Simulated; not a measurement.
Valence configurations of Pa II (all share [Rn]). All-electron calculation, scalar-relativistic Kohn-Sham, PBE, spin-polarised, spherical densities, finite nucleus; open shells are filled with parallel spins first (spin-orbit coupling, left out, can overturn this in heavy ions); Fermi nuclear charge, rms radius 5.6995 fm. Program: a radial shooting solver on a logarithmic mesh with Libxc functionals. Energies are relative to 5f2 7s2; eigenvalues in eV for spin up.

| valence | E (eV) | moment (Bohr magnetons) | e(5f) | e(6d) | e(7p) | e(7s) |
|---|---|---|---|---|---|---|
| 5f2 7s2 | 0.000 | 2 | -9.980 | - | - | -9.831 |
| 5f2 6d1 7s1 | 0.338 | 4 | -8.782 | -8.374 | - | -9.621 |
| 5f3 7s1 | 0.638 | 4 | -6.326 | - | - | -8.975 |
| 5f1 6d1 7s2 | 2.082 | 2 | -12.985 | -10.037 | - | -10.525 |
| 5f2 7s1 7p1 | 3.373 | 4 | -11.235 | - | -6.749 | -10.974 |
| 5f4 | 4.093 | 4 | -3.773 | - | - | - |
| 5f1 7s2 7p1 | 6.302 | 2 | -15.662 | - | -7.281 | -11.919 |
| 5f2 7p2 | 7.569 | 4 | -12.404 | - | -7.361 | - |
| 7s2 7p2 | 17.068 | 2 | - | - | -8.579 | -13.822 |
| 7s1.5 7p2.5 | 19.146 | 3 | - | - | -8.938 | -14.269 |

NIST lists [Rn] 5f2 7s2 as the ground configuration; this level of theory agrees among the configurations tried. The energies are those of spherical high-spin densities, not of single terms.

Timing: 10 timed runs behind this needed 0.35 to 0.41 s of wall time each (median 0.36 s), on one thread (processor not recorded).
